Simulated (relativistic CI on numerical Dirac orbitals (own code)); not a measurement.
Computed by Dirac-Coulomb-Breit CI, orbitals from a KLI potential per configuration, model QED, unscaled Slater integrals (own radial code, finite nucleus).

CI space (outside the closed core [Ar]): 3d10 4s2, 3d10 4s 4p, 3d10 4p2, 3d10 4s 4d, 3d10 4s 4f, 3d10 4d2, 3d10 4p 4d, 3d10 4f2, 3d10 4p 4f, 3d10 4d 4f, 3d10 4s 5s, 3d10 4s 5p, 3d10 4s 5d, 3d10 4s 5f, 3d10 4s 5g, 3d10 4s 6s, 3d10 4s 6p, 3d10 4s 6d, 3d10 4s 6f, 3d9 4s2 4p, 3d10 4s 7s, 3d9 4s2 4d, 3d9 4s2 4f, 3d9 4s2 5s, 3d9 4s2 5p, 3d9 4s2 5d. Double excitations out of closed p, d and f shells are left out; levels of such configurations are missing from the list, as are those of other unlisted configurations, and high levels can miss mixing partners. These lack a partner that the ground configuration has and come out too high: 3d9 4s2 4p, 3d9 4s2 4d, 3d9 4s2 4f, 3d9 4s2 5s, 3d9 4s2 5p.

At this charge energies of transitions that change n are usually good to better than 1 %, and those within a shell (Δn = 0) to a few per cent.

Outline of the computed level scheme of Bk LXVIII. Lowest level of each configuration: 3d10 4s2 1S_0 at 0.00 eV; 3d10 4s 4p 3P°_0 at 144.62 eV; 3d10 4p2 3P_0 at 328.68 eV; 3d10 4s 4d 3D_1 at 815.21 eV; 3d10 4p 4d 3F°_2 at 967.14 eV; 3d10 4s 4f 3F°_2 at 1149.27 eV; 3d10 4p 4f 3G_3 at 1308.49 eV; 3d10 4d2 3F_2 at 1641.14 eV.

Some strong electric-dipole decays among the lowest 45 levels: 3d10 4d2 3P_0 → 3d10 4p 4d 3D°_1 (1.4e+13 s⁻¹); 3d10 4p2 1S_0 → 3d10 4s 4p 1P°_1 (1.0e+13 s⁻¹); 3d10 4p 4d 3D°_1 → 3d10 4p2 3P_0 (9.4e+12 s⁻¹); 3d10 4s 4d 3D_2 → 3d10 4s 4p 3P°_1 (9.1e+12 s⁻¹); 3d10 4p 4d 3F°_3 → 3d10 4s 4d 3D_2 (7.4e+12 s⁻¹); 3d10 4s 4p 1P°_1 → 3d10 4s2 1S_0 (7.3e+12 s⁻¹); 3d10 4d2 3P_1 → 3d10 4p 4d 3P°_2 (7.0e+12 s⁻¹); 3d10 4d2 3F_2 → 3d10 4p 4d 3F°_2 (7.0e+12 s⁻¹).

LS names give the leading component of a level, which can be under half, so a name can repeat, a term be missing and a line seem to break the LS rules.

Cost: the run behind this needed 1.7 s on one thread of Arm Neoverse V2. The host was shared, so the time is rough.
